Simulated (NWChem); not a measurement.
Isomers of C3H4BNO, each optimised at B3LYP/6-31G* with NWChem, gas phase unless a solvent is named. Flexible species stand in one conformer each, which need not be the lowest. Pople sets run with spherical d functions. Relative energies count from the lowest isomer at each level and are electronic, without zero-point energy, on those geometries.

A: C1B(C=O)C=N1
B: OB1C=CC=N1
C: OB1C=CN=C1

Task: Which isomer is lowest, and do the levels agree? Levels: B3LYP/6-31G*; PBE/def2-SVP; B3LYP/def2-SVP; M06-2X/def2-SVP; Hartree-Fock/def2-SVP; TPSSh/def2-SVP; CAM-B3LYP/def2-SVP.

Result: All put B lowest.
| quantity | A | B | C |
|---|---|---|---|
| relative energy, B3LYP/6-31G* (kcal/mol) | 73.1 | 0.0 | 20.2 |
| relative energy, PBE/def2-SVP (kcal/mol) | 73.6 | 0.0 | 19.7 |
| relative energy, B3LYP/def2-SVP (kcal/mol) | 78.8 | 0.0 | 20.4 |
| relative energy, M06-2X/def2-SVP (kcal/mol) | 82.3 | 0.0 | 21.1 |
| relative energy, Hartree-Fock/def2-SVP (kcal/mol) | 86.4 | 0.0 | 22.7 |
| relative energy, TPSSh/def2-SVP (kcal/mol) | 73.7 | 0.0 | 20.1 |
| relative energy, CAM-B3LYP/def2-SVP (kcal/mol) | 81.6 | 0.0 | 20.7 |
